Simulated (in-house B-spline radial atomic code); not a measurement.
**Ionising Lr with different functionals**

Computed with a B-spline radial code for spherical atoms: four-component Dirac-Coulomb Hamiltonian, Fermi nucleus of rms radius 5.94651 fm, spin-restricted, spherical fractional occupations for the functionals, and exact exchange of hybrids averaged over the configuration. The ionisation energy is the difference of two self-consistent energies, [Rn] 5f14 7s2 7p1 → [Rn] 5f14 7s2, without Breit or QED terms; ε is the level of the shell that loses the electron (mean over j). The electron is taken from both j subshells in proportion to 2j + 1, so the result is a j average, not the step between ground levels.

| method | rung | ΔSCF (eV) | -ε(7p) (eV) |
| --- | --- | --- | --- |
| B97-1 | global hybrid | 4.01 | 2.45 |
| B3LYP | global hybrid | 4.09 | 2.47 |
| wB97X | range-separated hybrid | ? | ? |
| CAM-B3LYP | range-separated hybrid | ? | ? |

Question: What does CAM-B3LYP give?

Answer: ΔSCF 4.12 eV, and -ε(7p) = 3.40 eV.

Question: What does wB97X give?

Answer: ΔSCF 4.20 eV, and -ε(7p) = 4.21 eV.

Question: Among the functionals, which spreads more, the ΔSCF values or the orbital energies?

Answer: The orbital energies: ΔSCF values span about 0.20 eV and the orbital energies 1.76 eV; here energy differences depend much less on the functional than eigenvalues do.

Question: How do they compare with the NIST value?

Answer: NIST lists 4.96 eV ± 0.05 (measured, ground level to ground level). Errors run from -0.95 to -0.76 eV. The correlated functionals all miss on the same side by more than they spread, so the cause is common to them (Breit-QED terms, spin polarisation, the choice among j levels, multiplet and fine-structure energies, or a listed next ion that isn't the cheapest removal here) and closeness doesn't rank the functionals.

Cost: 4 timed runs behind this took 6.2 to 33 s of wall time each, on one thread (processor not recorded).
